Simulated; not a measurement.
The numbers below are computed, except where a source is named.
Species: the ruthenium ion Ru3+. Configuration: [Ar] 3d10 4s2 4p5 4d5 5s1 (not the ground configuration).

Code: a radial shooting solver on a logarithmic mesh with Libxc functionals. Model: Dirac Kohn-Sham, B86b exchange with PBE correlation, spin-unpolarised, spherical densities, finite nucleus; open shells are shared between the two j in proportion to 2j + 1; Fermi nuclear charge, rms radius 4.4809 fm.

Energy parts (hartree):
| part | energy |
|---|---|
| total | -4528.01471 |
| kinetic | 4712.04864 |
| electron-nucleus | -10890.27264 |
| Hartree | 1782.94943 |
| exchange-correlation | -132.74014 |

Orbitals (lengths in bohr, moments of r in powers of bohr; r(90%) holds 90 % of the orbital's charge):
| orbital | occ. | eigenvalue (hartree) | r(90%) | <r^4> |
|---|---|---|---|---|
| 1s1/2 | 2 | -807.5060 | 0.0599 | 5.907e-06 |
| 2s1/2 | 2 | -117.4742 | 0.225 | 0.001074 |
| 2p1/2 | 2 | -108.6746 | 0.202 | 0.0007075 |
| 2p3/2 | 4 | -103.8613 | 0.209 | 0.0008011 |
| 3s1/2 | 2 | -22.01686 | 0.594 | 0.05299 |
| 3p1/2 | 2 | -18.60198 | 0.597 | 0.05380 |
| 3p3/2 | 4 | -17.78464 | 0.612 | 0.05953 |
| 3d3/2 | 4 | -11.74132 | 0.608 | 0.05809 |
| 3d5/2 | 6 | -11.58198 | 0.613 | 0.06000 |
| 4s1/2 | 2 | -4.32030 | 1.45 | 1.909 |
| 4p1/2 | 1.66667 | -3.28108 | 1.58 | 2.670 |
| 4p3/2 | 3.33333 | -3.14833 | 1.62 | 2.946 |
| 4d3/2 | 2 | -1.56364 | 2.11 | 8.406 |
| 4d5/2 | 3 | -1.54682 | 2.12 | 8.678 |
| 5s1/2 | 1 | -1.13690 | 3.50 | 64.89 |

The highest occupied level is 5s1/2 at -30.937 eV. The electron density at the nucleus is 1.101e+05 e/bohr^3.

The run behind this took 0.09 s (wall time) on one thread (processor not recorded).
